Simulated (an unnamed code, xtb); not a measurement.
**C2H6F2Ge: 4 structures ranked**

4 gas-phase structures of C2H6F2Ge, found in a search over its isomers (lower ones may exist). Each was relaxed with GFN2-xTB:

A. `FC[CH2][GeH2][F]`, a singlet
B. `C[C@H](F)[GeH2][F]`, a singlet
C. `[CH3][Ge]([CH3])([F])[F]`, a singlet
D. `C[CH2][GeH]([F])[F]`, a singlet

Q: Make a reasoned guess at their ranking by r2SCAN-D4/def2-SVP single-point energy.

A: Calculated order at r2SCAN-D4/def2-SVP: C (0.000), D (0.536), A (2.036), B (2.167) eV.

Energies above the lowest of each column, in eV; the last columns are at PBE-D3(BJ)/def2-SVP geometries and were run for some of them only (a dash: not run or not comparable):

| structure | GFN2-xTB | HF/STO-3G | r2SCAN-D4/def2-SVP | PBE-D3(BJ)/def2-SVP | CCSD(T)/def2-SVP + ΔMP2/def2-TZVPP |
| --- | --- | --- | --- | --- | --- |
| C | 0.000 | 0.000 | 0.000 | 0.000 | 0.000 |
| D | 0.033 | 0.516 | 0.536 | 0.498 | 0.610 |
| A | 1.353 | 1.018 | 2.036 | 1.942 | 2.203 |
| B | 1.422 | 1.169 | 2.167 | – | – |

Every level run on C puts it lowest or level with the lowest. Flexible structures stand in one conformer each, not always the lowest. Frequencies (PBE-D3(BJ)/def2-SVP) were run for A, C, D alone. The ΔMP2 step shifts differences by up to 0.195 eV, which makes them less sure. ΔMP2 is the change of the MP2 energy from the smaller to the larger basis.

Over these structures GFN2-xTB departs from r2SCAN-D4/def2-SVP by 0.242 eV on average once a common shift is removed. The r2SCAN-D4/def2-SVP energy: about 1.9 s on a shared host (unnamed code).

Hardware used for the timed runs behind this: 2 threads of Arm Neoverse V2. The machines were shared with other jobs. The unnamed code was a development build.
